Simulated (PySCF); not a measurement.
Compound: AlMe2(acnac), C7H14AlNO.
Geometry (PBE0-D3(BJ)/def2-SVP, Å), atoms numbered from 1 in this order:
```xyz
24
C7H14AlNO angstrom
Al     1.1798    0.1428    0.8899
C      0.9102    0.2080    2.8373
H     -0.1578    0.2507    3.1109
H      1.3957    1.0919    3.2861
H      1.3396   -0.6732    3.3461
C      3.0056    0.1594    0.1607
H      3.0186    0.1661   -0.9425
H      3.5905   -0.7189    0.4866
H      3.5676    1.0477    0.4974
O      0.1312    1.4145    0.0552
C     -0.8928    1.2731   -0.6998
C     -1.5129    2.5484   -1.1787
C     -1.4223    0.0408   -1.0751
C     -0.8908   -1.2066   -0.6712
C     -1.5615   -2.4599   -1.1588
N      0.1578   -1.3199    0.1164
H     -2.3799    2.3819   -1.8293
H     -1.8170    3.1482   -0.3068
H     -0.7542    3.1363   -1.7178
H     -2.2954    0.0341   -1.7258
H     -2.3662   -2.2472   -1.8725
H     -1.9898   -3.0106   -0.3061
H     -0.8264   -3.1207   -1.6441
H      0.4127   -2.2873    0.3016
```

Computed, not measured: PySCF 2.14.0, density-fitted response routines, TDDFT CAM-B3LYP/def2-SVPD, vertical, gas phase, core orbitals frozen in the response.

| state | E (eV) | ν̃ (cm⁻¹) | f | main configurations (H = HOMO, L = LUMO) |
| --- | --- | --- | --- | --- |
| S1 | 4.31 | 34780 | 0.144 | H→L (96%) |
| S2 | 5.38 | 43410 | 0.0003 | H-3→L (94%) |
| S3 | 5.51 | 44450 | 0.138 | H-1→L (96%) |
| S4 | 5.80 | 46750 | 0.0092 | H→L+1 (91%) |
| S5 | 6.19 | 49890 | 0.0014 | H-2→L (89%) |
| S6 | 6.44 | 51970 | 0.067 | H-1→L+1 (40%), H→L+2 (35%), H→L+3 (16%) |
| S7 | 6.78 | 54660 | 0.0028 | H→L+3 (60%), H→L+5 (14%), H→L+2 (9%) |
| S8 | 7.06 | 56980 | 0.193 | H→L+4 (79%), H-2→L+1 (9%) |
| S9 | 7.17 | 57790 | 0.0011 | H→L+2 (32%), H-1→L+1 (31%), H→L+6 (14%) |
| S10 | 7.23 | 58350 | 0.0006 | H→L+5 (41%), H→L+2 (15%), H→L+6 (12%) |
| S11 | 7.42 | 59850 | 0.019 | H→L+6 (32%), H-1→L+2 (12%), H→L+7 (8%) |
| S12 | 7.53 | 60750 | 0.022 | H-4→L (21%), H-2→L+1 (18%), H→L+8 (16%) |
| S13 | 7.57 | 61040 | 0.0079 | H→L+8 (21%), H→L+9 (14%), H→L+5 (12%) |
| S14 | 7.66 | 61780 | 0.098 | H-4→L (44%), H-2→L+1 (22%) |
| S15 | 7.68 | 61920 | 0.010 | H-9→L (66%), H-7→L (10%) |

Triplets, Tamm–Dancoff:

```
state  E (eV)  λ (nm)  main configurations (H = HOMO, L = LUMO)
   T1    2.96   418.8                    H→L (74%), H-1→L (24%)
   T2    5.08   244.2                               H-3→L (92%)
   T3    5.15   240.8                    H-1→L (71%), H→L (22%)
   T4    5.70   217.7                               H→L+1 (88%)
```

The lowest singlet comes at 288 nm (416 kJ/mol) in the ultraviolet; it is of moderate strength; its leading configuration is HOMO→LUMO (96%). The strongest level in the table is S8 at 7.06 eV (176 nm, f = 0.193). Löwdin shares by element: HOMO carbon 45% or more, nitrogen 12% (atoms not listed hold the other 43%); LUMO carbon 45% or more, nitrogen 15%, oxygen 11% (atoms not listed hold the other 28%). The listed states span 3.37 eV, and the widest gap between neighbours is 1.07 eV (S1 to S2). Orbital energies (eV): HOMO-3 -9.93, HOMO-2 -9.53, HOMO-1 -8.60, HOMO -7.63, LUMO -0.49, LUMO+1 0.62, LUMO+2 1.49. Of the 15 states listed, 8 reach f = 0.01 and 1 stays under 0.0005. No computed singlet lies in the visible range (380 to 750 nm); the lowest, at 288 nm, stands 1.05 eV above its violet end (3.26 eV); a Tamm–Dancoff triplet lies at 419 nm, without intensity as long as spin–orbit coupling is left out. The window holds the lowest 15 singlets.

One conformer stands for the species.

Cost: the TDDFT CAM-B3LYP/def2-SVPD run behind this (24 atoms in its input) took 1.9 min (wall time) on 2 threads of Intel Xeon Platinum 8375C, with a peak memory of 2.2 GiB. The host was shared, so the time is rough.
